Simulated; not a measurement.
Stepwise reaction of `C[S][Mg][S]C` with hydrogen chloride, as a gas-phase model of exchange steps in deposition or etching. ΔE in kJ/mol; ΔG adds harmonic PBE0-D4 terms to CCSD(T)/CBS, at 1 bar.

Gas-phase electronic energies from the program, PBE0-D4/def2-TZVP geometries. CBS: MP2 limit from def2 TZ/QZ plus the TZ coupled-cluster correction, frozen cores. This one scheme is used for every species. DFT in def2-TZVPP. B3LYP here is the variant with VWN-RPA as its local correlation; programs differ in this. For Mg outer-core shells are correlated without core-valence functions, which leaves a few kJ/mol of doubt a bond. One conformer a species, not always the lowest.

| step | reaction | PBE-D4 | B3LYP-D4 | ωB97M-V | CCSD(T)/CBS | ΔG(600 K) |
| --- | --- | --- | --- | --- | --- | --- |
| 1 | `C[S][Mg][S]C` + HCl → `C[S][Mg][Cl]` + CH₃SH | -79.9 | -87.3 | -88.7 | -84.7 | -83.9 |
| 2 | `C[S][Mg][Cl]` + HCl → `[Cl][Mg][Cl]` + CH₃SH | -77.1 | -84.4 | -86.2 | -83.2 | -73.3 |

(1) By hand: ΔE of the 2 steps together at CCSD(T)/CBS.

## Answers

(1) (-84.7) + (-83.2) = -167.9 kJ/mol, or -84.0 kJ/mol a step.

In ΔE the steps differ by no more than 1.5 kJ/mol. All are downhill at CCSD(T)/CBS. ΔG lies between -83.9 and -73.3 kJ/mol a step. PBE-D4 differs from CCSD(T)/CBS by 4.8 to 6.1 kJ/mol a step. Isolated molecules leave out the surface, adducts and barriers. Largest T1 diagnostic: 0.009.

Wall times of runs on species here (2 to 11 atoms): PBE0-D4/def2-TZVPP single point (5 runs), 0.2 to 5.5 s each; B3LYP-D4/def2-TZVPP single point (5 runs), 0.25 to 8.5 s each; wB97M-V/def2-TZVPP single point (5 runs), 0.8 to 24 s each; PBE0-D4/def2-TZVP vibrational analysis (5 runs), 1.5 s to 2.8 min each. They ran on 2 to 4 threads of Intel Xeon 6975P-C (where recorded). Some hosts were shared, and the program was a development build.
